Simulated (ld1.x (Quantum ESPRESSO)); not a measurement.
# lead: TM pseudisation with LDA (PZ), non-relativistic reference atom.

Input for ld1.x (Quantum ESPRESSO) 7.5:

```
&input
   title='Pb', zed=82., rel=0, dft='PZ', iswitch=3,
   config='[Xe] 4f14 5d10 6s2 6p2',
   nld=2, rlderiv=2.50, eminld=-3.0, emaxld=5.0, deld=0.02
 /
 &inputp
   pseudotype=2, tm=.true., lloc=0,
   nlcc=.true., new_core_ps=.true., rcore=0.90,
   file_pseudopw='Pb.UPF', file_wfcaegen='ae.wfc', file_wfcncgen='nc.wfc', file_beta='beta', file_chi='chi'
 /
2
6P  2  1   2.00   0.00  2.30  2.30  0.0
6S  1  0   2.00   0.00  1.15  1.15  0.0
 &test
   configts(1)='6s2 6p2'
 /
```

Command:

```bash
ld1.x < Pb.in > Pb.out
```

Output (shortened: banner, matrices, multipoles, cross overlaps and the repeated all-electron block are left out):

```
[... start of the log left out ...]
       (This warning will only be printed once per wavefunction)

     ------------------- End of pseudopotential generation -------------------

     Computing logarithmic derivative in   2.48942
     Message from routine run_pseudo:
     Warning: convergence not achieved
     Computing logarithmic derivative in   2.48942
     Computing the partial wave expansion
       no projector for channel:   0
     R is outside the sphere for l=    1 j= 0.00

     ---------------------- Testing the pseudopotential ----------------------

     Pb

     atomic number is 82.00   valence charge is  4.00
     dft =PZ   lsd =0 sic =0 latt =0  beta=0.20 tr2=1.0E-14
     mesh =1281 r(mesh) =  98.81810 xmin = -7.00 dx = 0.01250

     n l     nl             e AE (Ry)        e PS (Ry)    De AE-PS (Ry)
     1 0     6S   1( 2.00)       -0.71466       -0.71466        0.00000
     2 1     6P   1( 2.00)       -0.28414       -0.28414        0.00000

     eps =     NaN  iter =201

     Etot =  -39037.933730 Ry,  -19518.966865 Ha, -531138.146491 eV
     Etotps =          NaN Ry,            NaN Ha,            NaN eV

     Ekin =            NaN Ry,            NaN Ha,            NaN eV
     Encl =            NaN Ry,            NaN Ha,            NaN eV
     Ehrt =       0.000000 Ry,       0.000000 Ha,       0.000000 eV
     Ecxc =     -56.341029 Ry,     -28.170515 Ha,    -766.558751 eV
     (Ecc =     -56.341029 Ry,     -28.170515 Ha,    -766.558751 eV)

     ---------------------- End of pseudopotential test ----------------------
```

The run took about 1.5 s on one core of a shared server CPU.
